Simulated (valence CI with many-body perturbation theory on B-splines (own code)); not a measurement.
Values are calculated unless marked as measured or tabulated.
Es86+: magnetic and hyperfine properties of the levels

Level of theory: configuration interaction combined with many-body perturbation theory (CI+MBPT): three valence electrons over a frozen Dirac-Fock core [Ne], a basis of 11 s, 11 p, 10 d, 8 f, 5 g, 2 h functions for each j, with the one-electron correlation potential Σ1, the two-electron term Σ2, the three-electron term Σ3, Breit, model QED; selected CI, second order for the rest, scaled by the run's own slope (own B-spline code, finite nucleus).

The last digits are not significant, and no measured levels were compared; by estimate large intervals hold to a few tenths of a per cent, small ones and those within an open d or f shell to about a per cent.

A/g_I is the dipole constant over the nuclear g factor μ/I (μ in nuclear magnetons, uniformly magnetised nucleus), B/Q the quadrupole constant per barn. Both hold the static response of the core; the bare values leave it out. Large factors of s and p1/2 electrons are usually good to 5 to 10 %; those of open d and f shells near neutrality can be off by tens of per cent, and small factors of p3/2, d and f electrons come from cancelling terms and can be off by a factor of two or in sign, in half-filled shells by more. B is blank for J = 1/2, where it vanishes, and for nearly pure S terms. Energies count from the lowest level.

Levels are named by their leading jj configuration (3d3/2^4 stands for four electrons in 3d with j = 3/2), which in mixed levels can hold well under half, so a name can repeat and another be missing. Letters in brackets count levels of one name in rising energy.

```tsv
Level	E (eV)	g	A/g_I (MHz)	A/g_I bare	B/Q (MHz/b)	B/Q bare
(3s^2 3p1/2) J=1/2	0.0	0.627	1.07e+07	1.05e+07		
(3s 3p1/2^2) J=1/2	276.4	2.008	2.85e+07	2.80e+07		
(3s^2 3p3/2) J=3/2	1539.6	1.307	624000	620000	1350000	1330000
(3s 3p1/2 3p3/2) J=3/2 [a]	1768.0	1.581	5370000	5280000	1110000	1100000
(3s 3p1/2 3p3/2) J=5/2	1795.7	1.309	8180000	8050000	1230000	1220000
(3s 3p1/2 3p3/2) J=3/2 [b]	1817.5	0.961	1280000	1270000	458000	456000
(3s 3p1/2 3p3/2) J=1/2	1839.8	1.294	-1.20e+07	-1.18e+07		
(3s^2 3d3/2) J=3/2	1888.6	0.842	-34300	-17700	397000	398000
(3s 3p1/2 3d3/2) J=3/2 [a]	2070.0	0.608	-1960000	-1910000	333000	335000
(3s 3p1/2 3d3/2) J=5/2	2100.0	0.992	8030000	7900000	187000	193000
(3p1/2^2 3p3/2) J=3/2	2100.1	1.146	2240000	2210000	897000	889000
(3s 3p1/2 3d3/2) J=1/2	2142.2	0.413	-1.25e+07	-1.23e+07		
(3s 3p1/2 3d3/2) J=3/2 [b]	2162.2	1.253	5950000	5860000	433000	431000
(3s^2 3d5/2) J=5/2	2179.1	1.177	172000	178000	263000	266000
(3p1/2^2 3d3/2) J=3/2	2402.8	0.770	341000	345000	244000	249000
(3s 3p1/2 3d5/2) J=5/2 [a]	2413.0	1.339	2550000	2520000	246000	249000
(3s 3p1/2 3d5/2) J=7/2	2436.3	1.215	5690000	5610000	157000	161000
(3s 3p1/2 3d5/2) J=5/2 [b]	2451.1	1.022	-60600	-45400	232000	234000
(3s 3p1/2 3d5/2) J=3/2	2455.3	1.113	-7520000	-7380000	140000	142000
(3p1/2^2 3d5/2) J=5/2	2740.7	1.177	110000	125000	220000	223000
(3s 3p3/2^2) J=5/2	3323.3	1.432	6210000	6110000	120000	119000
(3s 3p3/2^2) J=1/2	3378.8	1.943	2.86e+07	2.81e+07		
(3s 3p3/2^2) J=3/2	3389.2	1.177	-4980000	-4880000	-99400	-98400
(3s 3p3/2 3d3/2) J=5/2 [a]	3609.2	1.191	4500000	4430000	90400	89600
(3p1/2 3p3/2^2) J=3/2	3624.8	1.411	1620000	1600000	-87800	-88200
(3s 3p3/2 3d3/2) J=1/2 [a]	3640.6	2.078	1.86e+07	1.83e+07		
(3s 3p3/2 3d3/2) J=3/2 [a]	3643.4	1.233	-5070	7560	79800	76000
(3s 3p3/2 3d3/2) J=7/2	3651.2	1.186	4470000	4400000	1560000	1560000
(3p1/2 3p3/2^2) J=1/2	3652.5	0.679	3500000	3450000		
(3s 3p3/2 3d3/2) J=5/2 [b]	3657.9	1.123	862000	860000	775000	768000
(3s 3p3/2 3d3/2) J=3/2 [b]	3697.7	1.007	1600000	1580000	-650000	-642000
(3s 3p3/2 3d3/2) J=5/2 [c]	3713.2	0.995	-254000	-237000	558000	559000
(3s 3p3/2 3d3/2) J=1/2 [b]	3725.9	0.615	8080000	7950000		
(3p1/2 3p3/2 3d3/2) J=5/2 [a]	3898.8	0.944	2800000	2760000	-91000	-88300
(3p1/2 3p3/2 3d3/2) J=3/2 [a]	3912.6	0.864	1560000	1550000	-739000	-731000
(3p1/2 3p3/2 3d3/2) J=1/2 [a]	3917.5	0.166	5410000	5310000		
(3s 3p3/2 3d5/2) J=9/2	3922.9	1.307	3450000	3400000	1620000	1610000
(3p1/2 3p3/2 3d3/2) J=7/2	3925.0	0.990	1900000	1880000	1540000	1530000
(3s 3d3/2^2) J=3/2	3951.4	0.842	-2950000	-2890000	75400	73300
(3s 3p3/2 3d5/2) J=5/2 [a]	3954.7	1.332	5290000	5210000	-729000	-721000
```

Cost: the calculation behind this took 28 s (wall time) on one thread of AMD EPYC 9R45 (Zen 5). The host was shared with other jobs.
